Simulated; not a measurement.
Compare A (`[AlH2][O]CCCl`) with its isomer B (`C[O][Al]([CH3])[Cl]`).

Calculated with an electronic-structure code (gas phase, PBE0-D4/def2-TZVP geometries, no zero-point term in ΔE). CCSD(T)/CBS adds triple-zeta CCSD(T) − MP2 to the extrapolated MP2 energy (def2 sets, frozen cores). DFT in def2-TZVPP. B3LYP here is the variant with VWN-RPA as its local correlation; programs differ in this. One conformer a species, not always the lowest.

(1) Which isomer does CCSD(T)/CBS put lower? Give the gap. (Best estimate.)

(2) Give E(B) − E(A) in kcal/mol with PBE-D4, BLYP-D4, CCSD/def2-TZVPP, LDA (SPW92), B3LYP, CCSD(T)/def2-SVP, ωB97M-V. (Estimate.)

(3) Does the order hold for the free energy at 298.15 K (harmonic terms from PBE0-D4)? (Estimate.)

Largest T1 diagnostic: 0.011.

Results:

(1) The program gave: B, by 64.2 kcal/mol.

(2) Computed: PBE-D4 -62.6, BLYP-D4 -62.6, CCSD/def2-TZVPP -63.9, LDA (SPW92) -61.1, B3LYP -64.2, CCSD(T)/def2-SVP -61.3, ωB97M-V -64.2. None reverses the order clearly.

(3) Computed: Yes: G(B) − G(A) = -62.6 kcal/mol, for one conformer each. Modes under 60 cm⁻¹, often nearly free rotors, make the harmonic entropy too high.

At CCSD(T), def2-SVP lies +2.8 kcal/mol from the extrapolated value and def2-TZVPP +0.6 kcal/mol. From BLYP to BHLYP (50 % exact exchange), in def2-TZVPP and without D4, E(B) − E(A) moves by −1.5 kcal/mol.

Wall times of runs on species here (11 atoms): BLYP-D4/def2-TZVPP single point (2 runs), 2.5 to 3.6 s each; CCSD(T)/def2-SVP single point (2 runs), 5.5 to 7.5 s each; wB97M-V/def2-TZVPP single point (2 runs), 14 to 19 s each; PBE0-D4/def2-TZVP vibrational analysis (2 runs), 3.1 to 4.3 min each. They ran on 4 threads of Arm Neoverse N1 or Arm Neoverse V1. The hosts were shared, and the program was a development build.
